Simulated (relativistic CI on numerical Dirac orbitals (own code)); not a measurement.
## Radial parameters of Ds VII

These numbers are calculated, not measured: Dirac-Coulomb-Breit CI, separate exchange-only KLI orbitals for each configuration, a model potential for QED, unscaled Slater integrals (own radial code, finite nucleus).

Slater integrals F^k, G^k are unscaled and averaged over j, outside the closed core [Xe] 4f14 5d10 5f14 6s2; ζ comes from projecting the Hamiltonian with its Breit term on Σ l·s of the shell.

- 6p⁶6d⁴: F^2(6d,6d) = 69152, F^4(6d,6d) = 47189, ζ(6d) = 10275 cm⁻¹; <r>(6d) = 1.562, <r^2>(6d) = 2.735 (bohr units).
- 6p⁶6d³7s: F^2(6d,6d) = 69390, F^4(6d,6d) = 47352, ζ(6d) = 10566, G^2(6d,7s) = 35646 cm⁻¹; <r>(6d) = 1.555, <r^2>(6d) = 2.713, <r>(7s) = 2.037, <r^2>(7s) = 4.585 (bohr units).
- 6p⁶6d³6f: F^2(6d,6d) = 69769, F^4(6d,6d) = 47637, ζ(6d) = 10805, F^2(6d,6f) = 41479, F^4(6d,6f) = 25250, G^1(6d,6f) = 40370, G^3(6d,6f) = 25504, G^5(6d,6f) = 18411, ζ(6f) = 320.32 cm⁻¹; <r>(6d) = 1.547, <r^2>(6d) = 2.684, <r>(6f) = 2.485, <r^2>(6f) = 6.938 (bohr units).

Task: Give the Racah parameters of the d shell in 6p⁶6d⁴.

Result: B = F²/49 − 5F⁴/441 = 876 cm⁻¹ and C = 35F⁴/441 = 3745 cm⁻¹.

In this model ζ of a weakly bound d, f or g electron outside closed shells comes out too small, for d by up to a factor of two or three and at times with the wrong sign; that of an outer p electron is too small as well.

Averages of the first 10 configurations, taken without configuration mixing, which lowers the lowest level and can move excited configurations by several eV; other configurations of the list can lie among them:

| Configuration | Parity | States | Average energy above the lowest level (eV) |
| --- | --- | --- | --- |
| 6p⁶6d⁴ | even | 210 | 9.1 |
| 6p⁶6d³7s | even | 240 | 16.3 |
| 6p⁶6d³6f | odd | 1680 | 47.1 |
| 6p⁶6d³7p | odd | 720 | 32.7 |
| 6p⁶6d²7s7p | odd | 540 | 40.6 |
| 6p⁵6d⁵ | odd | 1512 | 70.2 |
| 6p⁶6d³6g | even | 2160 | 70.2 |
| 6p⁶6d³7d | even | 1200 | 49.2 |
| 6p⁶6d³8s | even | 240 | 49.6 |
| 6p⁶6d³8p | odd | 720 | 56.3 |

The calculation behind this needed 7.7 s of wall time on one thread of Arm Neoverse N1. The host was shared with other jobs, which can slow a run.
